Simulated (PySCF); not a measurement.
PySCF input (M06-2X/def2-TZVPD):

```python
from pyscf import gto, scf, dft

mol = gto.M(
    atom='''
    S    -0.92033396    0.01263961    0.45810799
    S     0.82388438    0.04083510   -0.47353801
    H     1.54319333   -0.85559544    0.24688016
    ''',
    basis='def2-tzvpd',
    charge=-1,
    spin=0,
    verbose=4,
)

mf = dft.RKS(mol, xc='m062x').density_fit(auxbasis='def2-universal-jkfit')
mf.grids.level = 4
mf.conv_tol = 1e-9
mf.max_cycle = 100
mf.max_memory = 1500
mf.kernel()
if not mf.converged:
    mf = mf.newton()
    mf.kernel(mf.make_rdm1())
mf.analyze()
```

End of the output:

```
Extra cycle  E= -797.016322808865  delta_E= -2.18e-11  |g|= 2.94e-06  |ddm|= 1.32e-05
converged SCF energy = -797.016322808865
**** SCF Summaries ****
Total Energy =                        -797.016322808865198
Nuclear Repulsion Energy =              77.973294393839467
One-electron Energy =                -1264.142436022931179
Two-electron Energy =                  389.152818820226400
Two-electron Coulomb Energy =          441.119117652341515
DFT Exchange-Correlation Energy =      -51.966298832115100
HOMO-LUMO gap [eV] =                     4.223321381884588
**** MO energy ****
MO #1   energy= -89.7107755529258  occ= 2
MO #2   energy= -89.6414257857657  occ= 2
MO #3   energy= -8.06769082488159  occ= 2
MO #4   energy= -8.00004035211265  occ= 2
MO #5   energy= -5.98756996015123  occ= 2
MO #6   energy= -5.98545398893895  occ= 2
MO #7   energy= -5.98256150920233  occ= 2
MO #8   energy= -5.92103192916924  occ= 2
MO #9   energy= -5.91558319046296  occ= 2
MO #10  energy= -5.9150247008266   occ= 2
MO #11  energy= -0.659535941264036 occ= 2
MO #12  energy= -0.46627861741489  occ= 2
MO #13  energy= -0.271458077091474 occ= 2
MO #14  energy= -0.185259162082527 occ= 2
MO #15  energy= -0.164553188071054 occ= 2
MO #16  energy= -0.0629074534765479 occ= 2
MO #17  energy= -0.0244593576230194 occ= 2
MO #18  energy= 0.130744841780146  occ= 0
MO #19  energy= 0.16002906909772   occ= 0
MO #20  energy= 0.167594616961943  occ= 0
MO #21  energy= 0.177347191905302  occ= 0
MO #22  energy= 0.188152328918751  occ= 0
MO #23  energy= 0.198109011892625  occ= 0
MO #24  energy= 0.203630176734671  occ= 0
MO #25  energy= 0.243176903805356  occ= 0
MO #26  energy= 0.275302819749065  occ= 0
MO #27  energy= 0.311032197528419  occ= 0
MO #28  energy= 0.338943823562119  occ= 0
MO #29  energy= 0.349532529145002  occ= 0
MO #30  energy= 0.363593217313367  occ= 0
MO #31  energy= 0.374095281790412  occ= 0
MO #32  energy= 0.386849086493633  occ= 0
MO #33  energy= 0.401483991885366  occ= 0
MO #34  energy= 0.402157834433144  occ= 0
MO #35  energy= 0.415414596085625  occ= 0
MO #36  energy= 0.433822896412403  occ= 0
MO #37  energy= 0.442703011229526  occ= 0
MO #38  energy= 0.457433211780881  occ= 0
MO #39  energy= 0.458749091527231  occ= 0
MO #40  energy= 0.501486647128214  occ= 0
MO #41  energy= 0.601164280614116  occ= 0
MO #42  energy= 0.609081083767355  occ= 0
MO #43  energy= 0.628059287722515  occ= 0
MO #44  energy= 0.667973306472641  occ= 0
MO #45  energy= 0.675538895530008  occ= 0
MO #46  energy= 0.69785246071679   occ= 0
MO #47  energy= 0.699747536510776  occ= 0
MO #48  energy= 0.75475465330881   occ= 0
MO #49  energy= 0.759457703540544  occ= 0
MO #50  energy= 0.768146566297638  occ= 0
MO #51  energy= 0.777648713234861  occ= 0
MO #52  energy= 0.800084922075548  occ= 0
MO #53  energy= 0.863736576473325  occ= 0
MO #54  energy= 0.904160927398303  occ= 0
MO #55  energy= 0.918895795872697  occ= 0
MO #56  energy= 0.92405522362742   occ= 0
MO #57  energy= 1.03142652450811   occ= 0
MO #58  energy= 1.14366124259423   occ= 0
MO #59  energy= 1.37066536969932   occ= 0
MO #60  energy= 1.65057448674628   occ= 0
MO #61  energy= 1.65592942060069   occ= 0
MO #62  energy= 1.73001076198119   occ= 0
MO #63  energy= 1.7432119977423    occ= 0
MO #64  energy= 1.76890034403253   occ= 0
MO #65  energy= 1.77939957056477   occ= 0
MO #66  energy= 1.83247358656964   occ= 0
MO #67  energy= 1.84281398102499   occ= 0
MO #68  energy= 1.87050113966785   occ= 0
MO #69  energy= 1.88367906282605   occ= 0
MO #70  energy= 1.8955714488339    occ= 0
MO #71  energy= 1.8977923220875    occ= 0
MO #72  energy= 1.91638904062867   occ= 0
MO #73  energy= 1.92658627954833   occ= 0
MO #74  energy= 1.94239441167563   occ= 0
MO #75  energy= 1.95344406684425   occ= 0
MO #76  energy= 1.95883268114562   occ= 0
MO #77  energy= 1.99560902207588   occ= 0
MO #78  energy= 2.02914191922285   occ= 0
MO #79  energy= 2.10085028621322   occ= 0
MO #80  energy= 2.15223581997176   occ= 0
MO #81  energy= 2.16313069971523   occ= 0
MO #82  energy= 2.18296464336063   occ= 0
MO #83  energy= 2.19402953474063   occ= 0
MO #84  energy= 2.19859644304201   occ= 0
MO #85  energy= 2.23103541454719   occ= 0
MO #86  energy= 2.39302626308277   occ= 0
MO #87  energy= 2.46206829722086   occ= 0
MO #88  energy= 2.63516754088525   occ= 0
MO #89  energy= 2.70192237929496   occ= 0
MO #90  energy= 2.72196017012861   occ= 0
MO #91  energy= 2.96685173827654   occ= 0
MO #92  energy= 3.1603551040185    occ= 0
MO #93  energy= 3.35396004549111   occ= 0
MO #94  energy= 9.17568154924541   occ= 0
MO #95  energy= 9.23133984769192   occ= 0
MO #96  energy= 9.29602547249143   occ= 0
MO #97  energy= 9.3267820864286    occ= 0
MO #98  energy= 9.4348659114637    occ= 0
MO #99  energy= 9.58851888678324   occ= 0
MO #100 energy= 19.0957909647795   occ= 0
MO #101 energy= 19.4916505425906   occ= 0
 ** Mulliken pop on meta-lowdin orthogonal AOs  **
 ** Mulliken pop  **
pop of  0 S 1s            1.99999
pop of  0 S 2s            1.99973
pop of  0 S 3s            1.86010
pop of  0 S 4s            0.01195
pop of  0 S 5s            0.00117
pop of  0 S 6s            0.00030
pop of  0 S 2px           1.99992
pop of  0 S 2py           1.99997
pop of  0 S 2pz           1.99996
pop of  0 S 3px           1.18628
pop of  0 S 3py           1.92545
pop of  0 S 3pz           1.72195
pop of  0 S 4px           0.00699
pop of  0 S 4py           0.01974
pop of  0 S 4pz           0.01539
pop of  0 S 5px           0.00028
pop of  0 S 5py           0.00037
pop of  0 S 5pz           0.00028
pop of  0 S 6px           0.00035
pop of  0 S 6py           0.00004
pop of  0 S 6pz           0.00012
pop of  0 S 7px           0.00014
pop of  0 S 7py           0.00001
pop of  0 S 7pz           0.00004
pop of  0 S 3dxy          0.00438
pop of  0 S 3dyz          0.00130
pop of  0 S 3dz^2         0.00326
pop of  0 S 3dxz          0.00871
pop of  0 S 3dx2-y2       0.00820
pop of  0 S 4dxy          0.00091
pop of  0 S 4dyz          0.00029
pop of  0 S 4dz^2         0.00053
pop of  0 S 4dxz          0.00039
pop of  0 S 4dx2-y2       0.00026
pop of  0 S 5dxy          0.00338
pop of  0 S 5dyz          0.00083
pop of  0 S 5dz^2         0.00188
pop of  0 S 5dxz          0.00147
pop of  0 S 5dx2-y2       0.00063
pop of  0 S 4f-3          0.00060
pop of  0 S 4f-2          0.00050
pop of  0 S 4f-1          0.00002
pop of  0 S 4f+0          0.00029
pop of  0 S 4f+1          0.00088
pop of  0 S 4f+2          0.00077
pop of  0 S 4f+3          0.00058
pop of  1 S 1s            1.99999
pop of  1 S 2s            1.99973
pop of  1 S 3s            1.70725
pop of  1 S 4s            0.00919
pop of  1 S 5s            0.00197
pop of  1 S 6s            0.00059
pop of  1 S 2px           1.99994
pop of  1 S 2py           1.99996
pop of  1 S 2pz           1.99996
pop of  1 S 3px           1.15285
pop of  1 S 3py           1.64031
pop of  1 S 3pz           1.61836
pop of  1 S 4px           0.00885
pop of  1 S 4py           0.00674
pop of  1 S 4pz           0.00418
pop of  1 S 5px           0.00043
pop of  1 S 5py           0.00012
pop of  1 S 5pz           0.00010
pop of  1 S 6px           0.00016
pop of  1 S 6py           0.00020
pop of  1 S 6pz           0.00027
pop of  1 S 7px           0.00007
pop of  1 S 7py           0.00005
pop of  1 S 7pz           0.00007
pop of  1 S 3dxy          0.01944
pop of  1 S 3dyz          0.00914
pop of  1 S 3dz^2         0.00939
pop of  1 S 3dxz          0.01497
pop of  1 S 3dx2-y2       0.00838
pop of  1 S 4dxy          0.00254
pop of  1 S 4dyz          0.00087
pop of  1 S 4dz^2         0.00116
pop of  1 S 4dxz          0.00129
pop of  1 S 4dx2-y2       0.00080
pop of  1 S 5dxy          0.00445
pop of  1 S 5dyz          0.00081
pop of  1 S 5dz^2         0.00217
pop of  1 S 5dxz          0.00203
pop of  1 S 5dx2-y2       0.00063
pop of  1 S 4f-3          0.00038
pop of  1 S 4f-2          0.00037
pop of  1 S 4f-1          0.00018
pop of  1 S 4f+0          0.00050
pop of  1 S 4f+1          0.00026
pop of  1 S 4f+2          0.00061
pop of  1 S 4f+3          0.00080
pop of  2 H 1s            0.95270
pop of  2 H 2s            0.00669
pop of  2 H 3s            0.00156
pop of  2 H 2px           0.00260
pop of  2 H 2py           0.00378
pop of  2 H 2pz           0.00319
pop of  2 H 3px           0.00260
pop of  2 H 3py           0.00233
pop of  2 H 3pz           0.00144
 ** Mulliken atomic charges  **
charge of    0S =     -0.79059
charge of    1S =     -0.23251
charge of    2H =      0.02310

WARN: System has nonzero charge -1; the dipole moment is origin-dependent.
Location of origin: [0. 0. 0.]

Dipole moment(X, Y, Z, Debye):  2.18111, -0.48417, -0.53306
```
